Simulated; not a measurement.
Mc109+, 6 electrons, occupied as [He] 2s2 2p2 (not the ground configuration).

Calculated with a radial shooting solver on a logarithmic mesh with Libxc functionals: scalar-relativistic Kohn-Sham, PBE, spin-polarised, spherical densities, finite nucleus; open shells are filled with parallel spins first (spin-orbit coupling, left out, can overturn this in heavy ions); Fermi nuclear charge, rms radius 6.1 fm (estimated from 0.836 A^(1/3) + 0.57 fm).

Energy parts (hartree):
total: -24634.0875
kinetic: 40014.1897
electron-nucleus: -65135.7860
Hartree: 671.8089
exchange-correlation: -184.3000

Orbitals (lengths in bohr, moments of r in powers of bohr):
| orbital | occ. | eigenvalue (hartree) | <r> | <r^4> |
|---|---|---|---|---|
| 1s up | 1 | -8202.791 | 0.009279 | 5.157e-08 |
| 1s down | 1 | -8200.610 | 0.009276 | 5.150e-08 |
| 2s up | 1 | -2111.916 | 0.03827 | 5.618e-06 |
| 2s down | 1 | -2107.086 | 0.03829 | 5.638e-06 |
| 2p up | 2 | -1695.105 | 0.03877 | 6.827e-06 |
| 2p down | 0 | -1690.096 | 0.03882 | 6.867e-06 |

The highest occupied level is 2p up at -46126 eV. Summed over all electrons, <r^2> = 0.007482 bohr^2, which gives a Langevin (diamagnetic) susceptibility term of -0.00593 x 10^-6 cm^3/mol. The density falls to 0.001 e/bohr^3 at r = 0.19 bohr. The electron density at the nucleus is 5.166e+07 e/bohr^3 (large components only). Spin moment in Bohr magnetons: 2. The spin density at the nucleus is -7053 e/bohr^3 (1s -12936, 2s 5883).

Cost: the run behind this took 0.08 s of wall time on one thread (processor not recorded).
